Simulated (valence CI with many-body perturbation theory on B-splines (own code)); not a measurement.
Questions on Db LVI

Calculated by valence CI with perturbative core correlation (CI+MBPT): four valence electrons over a frozen Dirac-Fock core [Kr] 4d10, radial functions for each j: 7 s, 7 p, 7 d, 7 f, 4 g, 2 h, with the one-electron correlation potential Σ1 (screened to all orders), the two-electron term Σ2, the three-electron term Σ3, Breit, model QED; selected single and double excitations, second order for the rest, scaled by the run's own slope (own B-spline code, finite nucleus).

No measured spectrum was set against this ion. As an estimate, large intervals hold to a few tenths of a per cent, small ones and those within an open d or f shell to about a per cent. The list stops below the first excitations out of the core. The start configuration was taken from a lighter ion of the sequence.

Levels are named by their leading jj configuration (3d3/2^4 stands for four electrons in 3d with j = 3/2), which in mixed levels can hold well under half, so a name can repeat and another be missing.

Rates and lifetimes use the calculated energies. Strong lines usually hold to 10 to 20 %, long lifetimes can be off by a factor of two.

Q: What is the ground level?

A: (4f5/2^4) J=4, composition 40 % 4f4 3H + 36 % 4f4 5I + 10 % 4f4 1G, g = 0.784.

Q: What is the ionisation energy?

A: 3248 eV.

Q: Name the longest-lived excited levels whose lifetime is computed, and their main decay.

A: (4f5/2^4) J=2 at 6.69 eV lives 25.2 s, mostly by E2 to (4f5/2^4) J=4; (4f5/2^3 4f7/2) J=8 at 33.90 eV lives 1.09 s, mostly by M1 to (4f5/2^3 4f7/2) J=7; (4f5/2^3 4f7/2) J=7 at 33.28 eV lives 179 ms, mostly by M1 to (4f5/2^3 4f7/2) J=6.

Q: How well does LS coupling describe the low levels?

A: Among the lowest 20 levels the leading LS term, summed over configurations, holds 39 % on average. For single configurations the figures are 39 % in LS and 96 % in jj coupling. Terms mix most in the J = 4 level at 49.45 eV, where the leading one holds 21 %.

Run time: the calculation behind this took 2.3 min of wall time on one thread of Intel Xeon at 2.3 GHz. The host was shared with other jobs.
